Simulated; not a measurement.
Valence configurations of Sg3+ (all share [Rn]). All-electron calculation, Dirac Kohn-Sham, BLYP, spin-unpolarised, spherical densities, finite nucleus; open shells are shared between the two j in proportion to 2j + 1; Fermi nuclear charge, rms radius 5.97 fm (estimated from 0.836 A^(1/3) + 0.57 fm). Program: a radial shooting solver on a logarithmic mesh with Libxc functionals. Order these by energy: 5f12 6d3 7s2; 5f14 6d1 7p2; 5f14 6d1 7s1 7p1; 5f14 6d2 7s1; 5f14 6d1 7s2; 5f13 6d4; 5f13 6d3 7p1; 5f13.5 6d3.5; 5f14 6d3; 5f14 6d1 7s0.5 7p1.5.

Answer. From the lowest, in eV above it: 5f14 6d1 7s2 0.000; 5f14 6d2 7s1 0.163; 5f14 6d3 0.790; 5f14 6d1 7s1 7p1 9.915; 5f14 6d1 7s0.5 7p1.5 14.960; 5f13.5 6d3.5 15.209; 5f14 6d1 7p2 20.061; 5f13 6d4 30.718; 5f13 6d3 7p1 40.813; 5f12 6d3 7s2 67.464. NIST lists [Rn] 5f14 6d3 as the ground configuration; this level of theory puts 5f14 6d1 7s2 lower, by 0.790 eV. The energies are those of spherical spin-averaged densities, not of single terms.

Timing: 10 timed runs behind this took 0.21 to 0.26 s of wall time each (median 0.22 s), on one thread (processor not recorded).
